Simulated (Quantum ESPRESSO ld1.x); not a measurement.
Values are calculated unless marked as measured or tabulated.
Species: the radium ion Ra3+. Configuration: [Hg] 6p5. Code: ld1.x of Quantum ESPRESSO 7.5. Model: scalar-relativistic Kohn-Sham, Slater X-alpha with alpha = 1, spin-unpolarised, spherical densities, point nucleus.

Normalised radial functions P(r) = r R(r), r in bohr:

```
   r/bohr * 4d, o 5f, + 7s (the largest magnitude, 1.83, reaches the edge; | marks zero, & curves that meet)
 0.001693                             &+
 0.001987                             &+
 0.002313                             &+
 0.002714                             &+
  0.00316                             &+
 0.003708                             &+
 0.004316                             &+
 0.005065                             &+
 0.005897                             &+
  0.00692                             &+
 0.008056                             &+
 0.009454                             &+
  0.01101                             &+
  0.01292                             &*
  0.01504                             &*
   0.0175                             &*
  0.02054                             & *
  0.02391                            +o *
  0.02806                            +o  *
  0.03267                            +o    *
  0.03834                            +o     *
  0.04463                            +o       *
  0.05237                            +o         *
  0.06097                             &           *
  0.07155                             +o            *
   0.0833                             |&              *
  0.09775                             | &             *
   0.1138                             | &            *
   0.1335                             | +o       *
   0.1555                             |+  o*
   0.1824                          *  +    o
   0.2124                  *        + |    o
   0.2492          *               +  |    o
   0.2902    *                      + |    o
   0.3405  *                         +|   o
   0.3964   *                         |+ o
   0.4615       *                     |o+
   0.5415             *             o |   +
   0.6304                  *     o    |  +
   0.7398                     o *     | +
   0.8613                   o      * +|
    1.011                  o      +  *|
    1.177                 o     +     *
    1.381                 o      +    *
    1.607                  o       +  *
    1.886                   o         &
    2.196                     o       *   +
    2.577                       o     *       +
        3                         o   *         +
    3.521                          o  *         +
    4.099                           o *       +
     4.81                            o*    +
    5.599                             &  +
    6.571                             &+
     7.65                             &+
    8.977                             &
    10.45                             &
```

4d: eigenvalue -644.30 eV, 1 radial node at r = 0.173 bohr, <r> = 0.380 bohr, 90 % of the charge inside 0.563 bohr. 5f (empty): eigenvalue -23.640 eV, 1 radial node at r = 0.477 bohr, <r> = 1.65 bohr, 90 % of the charge inside 2.62 bohr. 7s (empty): eigenvalue -20.946 eV, 6 radial nodes at r = 0.0166, 0.0675, 0.173, 0.381, 0.818, 1.86 bohr, <r> = 3.37 bohr, 90 % of the charge inside 4.72 bohr.

Cost: the calculation behind this took 0.81 s (wall time) on one thread (processor not recorded).
